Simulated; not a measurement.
A set of 12 reactions (group exchange), with CCSD(T)/CBS values in kJ/mol:

```tsv
reaction	ΔE
`C=C(F)[SiH](O)F` + `CO[SiH](O)O` → `O[SiH](O)O[SiH](O)F` + `C=C(C)F`	-225.9
`O=C[SiH2][SiH2][SiH3]` + `CO[SiH2]Cl` → `[SiH3]CO[SiH2]Cl` + `O=C[SiH2][SiH3]`	30.3
`[SeH][SiH2][SeH]` + `C#C` → `C#C[SeH]` + `[SiH3][SeH]`	111.7
`O[Si](O)(Cl)C[SiH2]Cl` + `[SiH3]Cl` → `O[Si](O)(Cl)[SiH2]Cl` + `C[SiH2]Cl`	31.7
`C/C=C\[S][AlH2]` + SiH₄ → `[AlH2][SiH3]` + `C/C=C/S`	116.2
`[CH3][SnH]([OH])[F]` + `BC(C)=O` → `[BH2][SnH]([OH])[F]` + `CC(C)=O`	20.2
`CB(F)[SiH3]` + `BrC1O[SiH2]1` → `[SiH3][Si@H]1O[C@@H]1Br` + `CBF`	-32.4
`COCBF` + `[AlH2][CH2]CI` → `FBC[CH2][AlH2]` + `COCI`	-12.7
`O[Si]1(F)CS1` + `CC(C)S` → `O[SiH]1CS1` + `CC(C)(F)S`	203.6
`[CH3][GeH]([F])[SiH3]` + `F/C=C(\F)Br` → `[CH3][GeH]([F])[SiH2]F` + `F/C=C/Br`	-219.3
`C[O][AlH][SH]` + `S[SiH2]C1=CC1` → `C[O][AlH][SiH2]S` + `SC1=CC1`	168.7
`[SiH3]O[AsH2]` + `[F][GeH2][AlH2]` → `[F][GeH]([AlH2])[SiH3]` + `O[AsH2]`	72.2
```

Program: an electronic-structure code. Geometries: PBE0-D4/def2-TZVP. ΔE: electronic, gas phase. CCSD(T)/CBS adds triple-zeta CCSD(T) − MP2 to the extrapolated MP2 energy (def2 sets, frozen cores). This one scheme is used for every species. Double bonds are as drawn, so ΔE can hold a change between cis and trans. Functionals use def2-TZVPP. B3LYP here is the variant with VWN-RPA as its local correlation; programs differ in this. def2 core potentials past Kr. For As, Br, Ge, I, Se, Sn outer-core shells are correlated without core-valence functions, which leaves a few kJ/mol of doubt a bond. Scalar relativity is left out up to krypton. Each species was taken in one conformer, which may not be the lowest. Close contacts that the SMILES don't draw, and that count in the energies: O···B 1.75 Å in `BC(C)=O`.

Problem. Give the mean, mean absolute and largest difference (level minus CCSD(T)/CBS, kJ/mol) for: r2SCAN-D4, PBE0-D4, B3LYP-D4, ωB97X-V, ωB97M-V, B2PLYP, r2SCAN, PBE0, HF/def2-TZVPP, MP2/def2-TZVPP, SCS-MP2/def2-TZVPP, CCSD(T)/def2-TZVPP, SCS-MP2/def2-QZVPP, CCSD/CBS(def2). (Best estimate.)

Solution. The calculation gave: 
```json
{"level": "r2SCAN-D4", "mean": "-1.2", "mean absolute": "6.2", "largest": "15.8"}
{"level": "PBE0-D4", "mean": "-2.8", "mean absolute": "8.9", "largest": "19.1"}
{"level": "B3LYP-D4", "mean": "-2.3", "mean absolute": "5.2", "largest": "10.6"}
{"level": "ωB97X-V", "mean": "-0.9", "mean absolute": "5.3", "largest": "13.0"}
{"level": "ωB97M-V", "mean": "1.5", "mean absolute": "4.2", "largest": "9.6"}
{"level": "B2PLYP", "mean": "-1.7", "mean absolute": "3.7", "largest": "-10.2"}
{"level": "r2SCAN", "mean": "-1.5", "mean absolute": "6.1", "largest": "15.7"}
{"level": "PBE0", "mean": "-3.9", "mean absolute": "9.6", "largest": "-19.2"}
{"level": "HF/def2-TZVPP", "mean": "-2.3", "mean absolute": "13.2", "largest": "-40.0"}
{"level": "MP2/def2-TZVPP", "mean": "2.2", "mean absolute": "6.2", "largest": "14.3"}
{"level": "SCS-MP2/def2-TZVPP", "mean": "0.9", "mean absolute": "4.7", "largest": "12.6"}
{"level": "CCSD(T)/def2-TZVPP", "mean": "-0.2", "mean absolute": "2.5", "largest": "-9.1"}
{"level": "SCS-MP2/def2-QZVPP", "mean": "1.1", "mean absolute": "5.1", "largest": "12.5"}
{"level": "CCSD/CBS(def2)", "mean": "-0.5", "mean absolute": "2.9", "largest": "-7.8"}
```

The largest T1 diagnostic in the set is 0.017, for `BC(C)=O` (customary mark 0.02).

CCSD(T)/CBS is a level of theory with its own doubt, and the functionals carry their triple-zeta basis error, so these figures describe this set and don't rank the functionals.

Wall-clock times of runs on species here (4 to 13 atoms): PBE0-D4/def2-TZVPP single point (48 runs), 0.4 to 14 s each on 2 to 4 threads, plus one NVIDIA H100 GPU for 3 of the runs; r2SCAN-D4/def2-TZVPP single point (48 runs), 0.65 to 11 s each on 2 to 4 threads, plus one NVIDIA H100 GPU for 3 of the runs; B97M-V/def2-TZVPP single point (34 runs), 0.85 to 13 s each on 2 to 4 threads; CCSD(T)/def2-QZVPP single point (5 runs), 3.9 to 24 s each on 2 threads, plus one NVIDIA H100 GPU for 2 of the runs; PBE0-D4/def2-TZVP relaxation (48 runs), 2 s to 3.7 min each on 2 to 4 threads, plus one NVIDIA H100 GPU for 4 of the runs; PBE0-D4/def2-TZVP vibrational analysis (34 runs), 6 s to 5.3 min each on 2 to 4 threads. They ran on various AMD EPYC, Arm Neoverse and Intel Xeon processors (where recorded). Some hosts and some GPUs were shared, and the program was a development build.
